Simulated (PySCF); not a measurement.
A side-by-side comparison of computed properties.

First species: C₃H₆FNSi₂.
SMILES: `N#C/C([SiH3])=C\[SiH2]F`

Second species: C7H9F.
SMILES with atom numbers: `[CH2:1]=[CH:2][C@:3]([CH3:4])([F:5])[C:6]#[C:7][CH3:8]` (hydrogens: H9, H10 on C1; H11 on C2; H12, H13, H14 on C4; H15, H16, H17 on C8)

Geometry (GFN2-xTB, Å), atoms numbered from 1 in this order:
```
atom  x, y, z in Å
C1    -2.707   -0.748   -0.152
C2    -1.424   -0.947    0.076
C3    -0.529    0.011    0.822
C4     0.015   -0.627    2.105
F5    -1.257    1.144    1.195
C6     0.563    0.433   -0.049
C7     1.442    0.822   -0.765
C8     2.514    1.266   -1.625
H9    -3.303   -1.466   -0.688
H10   -3.208    0.143    0.188
H11   -0.911   -1.835   -0.268
H12    0.603   -1.507    1.859
H13   -0.815   -0.913    2.747
H14    0.643    0.089    2.631
H15    2.504    2.353   -1.690
H16    2.388    0.849   -2.624
H17    3.474    0.944   -1.223
```

Levels: CAM-B3LYP/def2-SVPD for dipole moment, HOMO energy, LUMO energy, HOMO–LUMO gap, static isotropic polarisability and electronic spatial extent ⟨r²⟩ about the centre of nuclear charge; TDDFT CAM-B3LYP/def2-SVPD for lowest singlet excitation; TDA CAM-B3LYP/def2-SVPD for lowest triplet excitation (Tamm–Dancoff); GFN2-xTB for rotational constant A and rotational constant C. Geometries: GFN2-xTB. Each species is one conformer at its optimised geometry, gas phase, non-relativistic unless stated. Electronic properties by PySCF.

Dipoles, sizes and rotational constants follow the conformer. The torsions of the flexible species, by atom-mapped SMILES:
- `[N:1]#[C:2]/[C:3]([SiH3:4])=[CH:5]\[SiH2:6][F:7]`: C3–C5–Si6–F7 180°
- `[CH2:1]=[CH:2][C@:3]([CH3:4])([F:5])[C:6]#[C:7][CH3:8]`: C1–C2–C3–C4 117°

Values for the first species:

| Item | Value |
| --- | --- |
| Dipole moment | 2.82 D |
| HOMO energy | -9.84 eV |
| LUMO energy | -1.25 eV |
| HOMO–LUMO gap | 8.59 eV |
| Lowest singlet excitation | 5.36 eV |
| Lowest triplet excitation (Tamm–Dancoff) | 3.49 eV |
| Static isotropic polarisability | 91.2 au |
| Electronic spatial extent ⟨r²⟩ about the centre of nuclear charge | 1501 bohr² |
| Rotational constant A | 2.871 GHz |
| Rotational constant C | 0.706 GHz |

Task: Estimate the same properties for the second species, and the change in each.

Result: 
```csv
property,first,second,second less first
dipole moment,2.82 D,2.21 D,-0.61 D
HOMO energy,-9.84 eV,-8.83 eV,+1.01 eV
LUMO energy,-1.25 eV,1.12 eV,+2.37 eV
HOMO–LUMO gap,8.59 eV,9.95 eV,+1.36 eV
lowest singlet excitation,5.36 eV,6.26 eV,+0.90 eV
lowest triplet excitation (Tamm–Dancoff),3.49 eV,4.52 eV,+1.03 eV
static isotropic polarisability,91.2 au,84.9 au,-6.3 au
electronic spatial extent ⟨r²⟩ about the centre of nuclear charge,1501 bohr²,1214 bohr²,-287 bohr²
rotational constant A,2.871 GHz,3.274 GHz,+0.403 GHz
rotational constant C,0.706 GHz,1.058 GHz,+0.352 GHz
```

On the first: In wavenumbers S1 is 43200 cm⁻¹ (1 eV = 8065.54 cm⁻¹). The principal polarisabilities are 68.1, 95.4 and 110.0 au; their mean is the isotropic value.

On the second: The polarisability is 12.58 Å³ as a volume (1 au = 0.148185 Å³), or 1.41 au for each of the 60 electrons. The principal polarisabilities are 66.6, 77.2 and 110.9 au; their mean is the isotropic value. GFN2-xTB frequencies show an imaginary mode (21i cm⁻¹), so this geometry is no minimum at that level.

Time and hardware: of two timed runs behind this (TDDFT CAM-B3LYP/def2-SVPD; inputs of 13 to 17 atoms), the shorter took 42 s of wall time and the longer 74 s, on one thread of Arm Neoverse V2. The hosts were shared, so the times are rough.
